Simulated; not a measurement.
C₃H₉NSi, singlet: a trajectory.

in.yaml

```yaml
crystal:
  periodic: [false, false, false]
  atoms:
    - {symbol: Si, position_ang: [-1.477622, -0.229648, 1.296913]}
    - {symbol: C, position_ang: [0.541259, -0.962121, 0.547108]}
    - {symbol: H, position_ang: [-2.708475, -0.580335, 0.541195]}
    - {symbol: H, position_ang: [-1.432967, -1.316755, 2.338252]}
    - {symbol: H, position_ang: [-1.557159, 0.993149, 2.138053]}
    - {symbol: N, position_ang: [-0.852319, 0.902964, -0.264011]}
    - {symbol: C, position_ang: [0.202376, 0.604713, -0.735950]}
    - {symbol: C, position_ang: [1.220052, 0.885855, -1.749348]}
    - {symbol: H, position_ang: [-0.232020, -1.293803, -0.129383]}
    - {symbol: H, position_ang: [1.162123, -1.788091, 0.900340]}
    - {symbol: H, position_ang: [0.684723, -0.065506, 1.130089]}
    - {symbol: H, position_ang: [0.922924, 1.749642, -2.347941]}
    - {symbol: H, position_ang: [2.179219, 1.083095, -1.268533]}
    - {symbol: H, position_ang: [1.347886, 0.016941, -2.396886]}
basis:
  gaussian: {orbitals: def2-SVP}
hamiltonian: {xc: pbe0, dispersion: d4}
md: {n_steps: 60, timestep: 0.25, temperature: 100, ensemble: nvt_langevin, seed: 599, friction: 0.05, initial_velocities: maxwell_boltzmann}
```

Launched with

```bash
dft run in.yaml --threads 8 --pin off --events-out ev --progress --plain --max-ram 19148MiB
```

What the program printed:

```
Functional definition: PBE0
  name "PBE0"
  cite "Adamo & Barone, J. Chem. Phys. 110, 6158 (1999) doi:10.1063/1.478522"
  cite "Perdew, Burke & Ernzerhof, Phys. Rev. Lett. 77, 3865 (1996) doi:10.1103/PhysRevLett.77.3865"
  parent pbe
  parameter a = 0.25
  parameter kappa = 0.804
  parameter beta = 0.06672455060314922
  exchange = (1 - a)*pbe_x(kappa = kappa, mu = beta*pi^2/3) + a*exact_x
  correlation = pbe_c(beta = beta)
1315 factors; integrals over basis functions are off by at most 4.1e-4 eV
mean field evaluation 1: about -12599.9673 eV, gradient 5.3e1 eV
mean field evaluation 2: about -12596.7226 eV, gradient 6.4e1 eV
mean field evaluation 4: about -12606.4285 eV, gradient 4.1e0 eV
mean field evaluation 8: about -12606.5061 eV, gradient 4.6e-1 eV
mean field evaluation 16: about -12606.5067 eV, gradient 6.7e-5 eV
mean field -12606.50669707 eV, -463.2805761200 hartree, gradient 6.7e-5 eV, S^2 0.000000; 0 other end points of the search recorded, 0 dependent functions left out
the calculation of the forces begins
reference -12606.50672835 eV, -463.2805772696 hartree; 24, 24 occupied and 95, 95 virtual orbitals, 1315 factors
md step     0: t =     0.00 fs  T =    92.9 K  F+E_penalty+E_count = -12606.75490076 eV  E_kin = 0.168038 eV  (27 SCF iters)
md step     1: t =     0.25 fs  T =    89.5 K  F+E_penalty+E_count = -12606.75234502 eV  E_kin = 0.162015 eV  (25 SCF iters)
md step     2: t =     0.50 fs  T =    82.6 K  F+E_penalty+E_count = -12606.74877296 eV  E_kin = 0.149403 eV  (25 SCF iters)
md step     3: t =     0.75 fs  T =    76.2 K  F+E_penalty+E_count = -12606.74455268 eV  E_kin = 0.137815 eV  (25 SCF iters)
md step     4: t =     1.00 fs  T =    67.8 K  F+E_penalty+E_count = -12606.74006248 eV  E_kin = 0.122763 eV  (24 SCF iters)
md step     5: t =     1.25 fs  T =    64.0 K  F+E_penalty+E_count = -12606.73552965 eV  E_kin = 0.115755 eV  (25 SCF iters)
md step     6: t =     1.50 fs  T =    61.8 K  F+E_penalty+E_count = -12606.73091512 eV  E_kin = 0.111794 eV  (25 SCF iters)
md step     7: t =     1.75 fs  T =    55.7 K  F+E_penalty+E_count = -12606.72663984 eV  E_kin = 0.100749 eV  (25 SCF iters)
md step     8: t =     2.00 fs  T =    50.8 K  F+E_penalty+E_count = -12606.72275104 eV  E_kin = 0.091911 eV  (25 SCF iters)
md step     9: t =     2.25 fs  T =    47.7 K  F+E_penalty+E_count = -12606.71922420 eV  E_kin = 0.086306 eV  (25 SCF iters)
md step    10: t =     2.50 fs  T =    38.9 K  F+E_penalty+E_count = -12606.71652218 eV  E_kin = 0.070349 eV  (26 SCF iters)
md step    11: t =     2.75 fs  T =    41.0 K  F+E_penalty+E_count = -12606.71507446 eV  E_kin = 0.074262 eV  (26 SCF iters)
md step    12: t =     3.00 fs  T =    44.6 K  F+E_penalty+E_count = -12606.71439651 eV  E_kin = 0.080626 eV  (26 SCF iters)
md step    13: t =     3.25 fs  T =    49.5 K  F+E_penalty+E_count = -12606.71397297 eV  E_kin = 0.089611 eV  (25 SCF iters)
md step    14: t =     3.50 fs  T =    54.0 K  F+E_penalty+E_count = -12606.71371210 eV  E_kin = 0.097748 eV  (25 SCF iters)
md step    15: t =     3.75 fs  T =    48.4 K  F+E_penalty+E_count = -12606.71337085 eV  E_kin = 0.087505 eV  (25 SCF iters)
md step    16: t =     4.00 fs  T =    43.5 K  F+E_penalty+E_count = -12606.71276836 eV  E_kin = 0.078756 eV  (25 SCF iters)
md step    17: t =     4.25 fs  T =    45.9 K  F+E_penalty+E_count = -12606.71189716 eV  E_kin = 0.082978 eV  (25 SCF iters)
md step    18: t =     4.50 fs  T =    54.6 K  F+E_penalty+E_count = -12606.71012377 eV  E_kin = 0.098825 eV  (25 SCF iters)
md step    19: t =     4.75 fs  T =    56.0 K  F+E_penalty+E_count = -12606.70733971 eV  E_kin = 0.101405 eV  (24 SCF iters)
md step    20: t =     5.00 fs  T =    57.2 K  F+E_penalty+E_count = -12606.70360429 eV  E_kin = 0.103435 eV  (25 SCF iters)
md step    21: t =     5.25 fs  T =    53.9 K  F+E_penalty+E_count = -12606.69903705 eV  E_kin = 0.097553 eV  (28 SCF iters)
md step    22: t =     5.50 fs  T =    52.0 K  F+E_penalty+E_count = -12606.69408618 eV  E_kin = 0.094102 eV  (25 SCF iters)
md step    23: t =     5.75 fs  T =    53.5 K  F+E_penalty+E_count = -12606.68866317 eV  E_kin = 0.096809 eV  (25 SCF iters)
md step    24: t =     6.00 fs  T =    52.2 K  F+E_penalty+E_count = -12606.68316274 eV  E_kin = 0.094417 eV  (25 SCF iters)
md step    25: t =     6.25 fs  T =    56.2 K  F+E_penalty+E_count = -12606.67883074 eV  E_kin = 0.101641 eV  (26 SCF iters)
md step    26: t =     6.50 fs  T =    57.2 K  F+E_penalty+E_count = -12606.67562524 eV  E_kin = 0.103573 eV  (25 SCF iters)
md step    27: t =     6.75 fs  T =    61.5 K  F+E_penalty+E_count = -12606.67320539 eV  E_kin = 0.111286 eV  (25 SCF iters)
md step    28: t =     7.00 fs  T =    61.8 K  F+E_penalty+E_count = -12606.67125054 eV  E_kin = 0.111910 eV  (24 SCF iters)
md step    29: t =     7.25 fs  T =    64.3 K  F+E_penalty+E_count = -12606.66980390 eV  E_kin = 0.116419 eV  (25 SCF iters)
md step    30: t =     7.50 fs  T =    67.3 K  F+E_penalty+E_count = -12606.66909928 eV  E_kin = 0.121858 eV  (25 SCF iters)
md step    31: t =     7.75 fs  T =    63.1 K  F+E_penalty+E_count = -12606.66859914 eV  E_kin = 0.114152 eV  (25 SCF iters)
md step    32: t =     8.00 fs  T =    66.8 K  F+E_penalty+E_count = -12606.66883592 eV  E_kin = 0.120814 eV  (25 SCF iters)
md step    33: t =     8.25 fs  T =    69.8 K  F+E_penalty+E_count = -12606.67021210 eV  E_kin = 0.126288 eV  (25 SCF iters)
md step    34: t =     8.50 fs  T =    72.9 K  F+E_penalty+E_count = -12606.67243953 eV  E_kin = 0.131848 eV  (25 SCF iters)
md step    35: t =     8.75 fs  T =    75.3 K  F+E_penalty+E_count = -12606.67544467 eV  E_kin = 0.136194 eV  (25 SCF iters)
md step    36: t =     9.00 fs  T =    84.4 K  F+E_penalty+E_count = -12606.67857905 eV  E_kin = 0.152723 eV  (24 SCF iters)
md step    37: t =     9.25 fs  T =    94.6 K  F+E_penalty+E_count = -12606.68063980 eV  E_kin = 0.171217 eV  (25 SCF iters)
md step    38: t =     9.50 fs  T =    90.4 K  F+E_penalty+E_count = -12606.68153361 eV  E_kin = 0.163641 eV  (24 SCF iters)
md step    39: t =     9.75 fs  T =    88.0 K  F+E_penalty+E_count = -12606.68164126 eV  E_kin = 0.159256 eV  (24 SCF iters)
md step    40: t =    10.00 fs  T =    84.3 K  F+E_penalty+E_count = -12606.68071632 eV  E_kin = 0.152580 eV  (25 SCF iters)
md step    41: t =    10.25 fs  T =    81.9 K  F+E_penalty+E_count = -12606.67940319 eV  E_kin = 0.148150 eV  (25 SCF iters)
md step    42: t =    10.50 fs  T =    89.4 K  F+E_penalty+E_count = -12606.67812869 eV  E_kin = 0.161817 eV  (25 SCF iters)
md step    43: t =    10.75 fs  T =    91.9 K  F+E_penalty+E_count = -12606.67642725 eV  E_kin = 0.166320 eV  (25 SCF iters)
md step    44: t =    11.00 fs  T =    92.1 K  F+E_penalty+E_count = -12606.67540804 eV  E_kin = 0.166719 eV  (28 SCF iters)
md step    45: t =    11.25 fs  T =    90.0 K  F+E_penalty+E_count = -12606.67543766 eV  E_kin = 0.162815 eV  (25 SCF iters)
md step    46: t =    11.50 fs  T =    88.8 K  F+E_penalty+E_count = -12606.67560874 eV  E_kin = 0.160630 eV  (25 SCF iters)
md step    47: t =    11.75 fs  T =    88.2 K  F+E_penalty+E_count = -12606.67623064 eV  E_kin = 0.159653 eV  (25 SCF iters)
md step    48: t =    12.00 fs  T =    92.8 K  F+E_penalty+E_count = -12606.67781212 eV  E_kin = 0.167963 eV  (25 SCF iters)
md step    49: t =    12.25 fs  T =   103.1 K  F+E_penalty+E_count = -12606.68049649 eV  E_kin = 0.186622 eV  (25 SCF iters)
md step    50: t =    12.50 fs  T =   107.1 K  F+E_penalty+E_count = -12606.68422141 eV  E_kin = 0.193814 eV  (25 SCF iters)
md step    51: t =    12.75 fs  T =   106.6 K  F+E_penalty+E_count = -12606.68833930 eV  E_kin = 0.192879 eV  (25 SCF iters)
md step    52: t =    13.00 fs  T =   110.9 K  F+E_penalty+E_count = -12606.69220776 eV  E_kin = 0.200752 eV  (25 SCF iters)
md step    53: t =    13.25 fs  T =   113.7 K  F+E_penalty+E_count = -12606.69542157 eV  E_kin = 0.205672 eV  (25 SCF iters)
md step    54: t =    13.50 fs  T =   112.2 K  F+E_penalty+E_count = -12606.69871159 eV  E_kin = 0.203064 eV  (25 SCF iters)
md step    55: t =    13.75 fs  T =   105.8 K  F+E_penalty+E_count = -12606.70243088 eV  E_kin = 0.191377 eV  (25 SCF iters)
md step    56: t =    14.00 fs  T =   100.4 K  F+E_penalty+E_count = -12606.70566737 eV  E_kin = 0.181722 eV  (24 SCF iters)
md step    57: t =    14.25 fs  T =   110.3 K  F+E_penalty+E_count = -12606.70847264 eV  E_kin = 0.199522 eV  (25 SCF iters)
md step    58: t =    14.50 fs  T =   112.8 K  F+E_penalty+E_count = -12606.71119704 eV  E_kin = 0.204059 eV  (25 SCF iters)
md step    59: t =    14.75 fs  T =   111.6 K  F+E_penalty+E_count = -12606.71347064 eV  E_kin = 0.201995 eV  (26 SCF iters)
md step    60: t =    15.00 fs  T =   118.1 K  F+E_penalty+E_count = -12606.71543396 eV  E_kin = 0.213763 eV  (27 SCF iters)
Total energy: -12606.71546531 eV, -463.2882482115 hartree
Atom 0 at    -1.477796    -0.210309     1.265081 Å, force    -0.355443     0.129724     0.584345 eV/Å
Atom 1 at     0.520527    -0.990156     0.508254 Å, force     0.050969    -0.715284    -0.974784 eV/Å
Atom 2 at    -2.736574    -0.540380     0.543301 Å, force    -0.088122     0.039872    -0.198544 eV/Å
Atom 3 at    -1.449592    -1.361007     2.249844 Å, force     0.060423    -0.009102     0.064155 eV/Å
Atom 4 at    -1.614048     0.961421     2.217523 Å, force     0.127700    -0.180495    -0.291050 eV/Å
Atom 5 at    -0.818182     0.935295    -0.224578 Å, force    -0.696858     0.147282     0.126098 eV/Å
Atom 6 at     0.206302     0.584336    -0.737211 Å, force     0.951493    -0.195476     0.056651 eV/Å
Atom 7 at     1.232788     0.915593    -1.739961 Å, force    -0.799240    -0.421573    -0.079691 eV/Å
Atom 8 at    -0.273878    -1.314740    -0.174380 Å, force     0.144004     0.043516     0.314524 eV/Å
Atom 9 at     1.162016    -1.835845     0.829077 Å, force    -0.161507     0.179325    -0.115057 eV/Å
Atom 10 at     0.684469    -0.118225     1.097449 Å, force     0.090434     0.611821     0.548166 eV/Å
Atom 11 at     0.861069     1.750955    -2.348711 Å, force     0.099913    -0.042633    -0.204261 eV/Å
Atom 12 at     2.141223     1.208175    -1.231180 Å, force     0.567488     0.164296     0.282298 eV/Å
Atom 13 at     1.451035     0.015064    -2.337062 Å, force     0.008746     0.248728    -0.112849 eV/Å
Dipole moment:     0.679241    -0.033540    -0.462804 e Å

[the SCF lines of later steps are left out]
```

Time: 50 s of wall clock on 8 CPU threads of an Intel Xeon Platinum 8488C; the host was shared. Peak host memory: 0.65 GiB.
